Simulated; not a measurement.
The numbers below are computed, except where a source is named.
Mt, 109 electrons, occupied as [Rn] 5f14 6d7 7s1 7d1 (a chosen configuration; the ground configuration is not known). Level of theory: Dirac Kohn-Sham, BP86, spin-unpolarised, spherical densities, finite nucleus; open shells are shared between the two j in proportion to 2j + 1; Fermi nuclear charge, rms radius 6.02 fm (estimated from 0.836 A^(1/3) + 0.57 fm) (a radial shooting solver on a logarithmic mesh with Libxc functionals).

Normalised radial functions P(r) = r R(r) (large component), r in bohr:

```
   r/bohr * 6p3/2, o 6d5/2, + 7d5/2 (the largest magnitude, 0.967, reaches the edge; | marks zero, & curves that meet)
0.0007894                             &
 0.001122                             &
 0.001609                             &
 0.002288                             &
 0.003279                             &*
 0.004662                             &*
 0.006683                             & *
 0.009502                             &  *
  0.01362                             &   *
  0.01937                             +o    *
  0.02754                             + o   *
  0.03947                             +  &
  0.05612                           * |+   o
  0.08044                      *      |+   o
   0.1144                       *     + o
   0.1639                        o   +|    *
   0.2331                      o     +|          *
   0.3341                         *   +o
   0.4751             *               |+        o
    0.681                             |&   o
   0.9683                  o         +|                        *
    1.388        o                  + |                          *
    1.973         o                 + |             *
    2.829                 o           |+  *
    4.022                        o    *  +
    5.765                            o*     +
    8.197                             &        +
    11.75                             &        +
    16.71                             &   +
    23.95                             &+
    34.05                             &
```

6p3/2: eigenvalue -49.438 eV, 4 radial nodes at r = 0.0503, 0.140, 0.312, 0.674 bohr, <r> = 1.33 bohr, 90 % of the charge inside 1.91 bohr. 6d5/2: eigenvalue -10.454 eV, 3 radial nodes at r = 0.126, 0.321, 0.768 bohr, <r> = 1.98 bohr, 90 % of the charge inside 3.03 bohr. 7d5/2: eigenvalue -0.763 eV, 4 radial nodes at r = 0.126, 0.321, 0.761, 2.59 bohr, <r> = 10.6 bohr, 90 % of the charge inside 15.4 bohr.

Timing: the run behind this took 0.32 s of wall time on one thread of Arm Neoverse N1. The host was shared, so the time is rough.
